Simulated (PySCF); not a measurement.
Radial density of Am⁶⁹⁺ (americium, charge +69)

UHF, [Ar] 3d8, high-spin 3F determinant. Calculation: PySCF 2.14, in an uncontracted even-tempered set (17 s from 22 bohr⁻², ratio 2.5; 13 p from 29 bohr⁻², ratio 2.5; 7 d from 29 bohr⁻², ratio 2.5; 4 f from 110 bohr⁻², ratio 2.7; 3 g from 170 bohr⁻², ratio 2.7); scalar relativity by spin-free X2C-1e.

| r (bohr) | 4πr²ρ (e/bohr) | 4πr²(ρα − ρβ) |
| --- | --- | --- |
| 0.0115 | 130.4 | 0.0095 |
| 0.0193 | 121.4 | 0.1331 |
| 0.0325 | 171.1 | 1.1911 |
| 0.0546 | 152.7 | 6.5177 |
| 0.0918 | 127.5 | 16.2485 |
| 0.154 | 106.0 | 11.1017 |
| 0.260 | 8.592 | 0.8656 |
| 0.437 | 0.03031 | 0.0037 |

Densities and radii are taken from the X2C orbitals without a picture-change correction, which distorts them close to the nucleus.

Spin-orbit coupling is strong in this species (close to jj coupling), so the high-spin LS determinant is a model state, not a physical level.
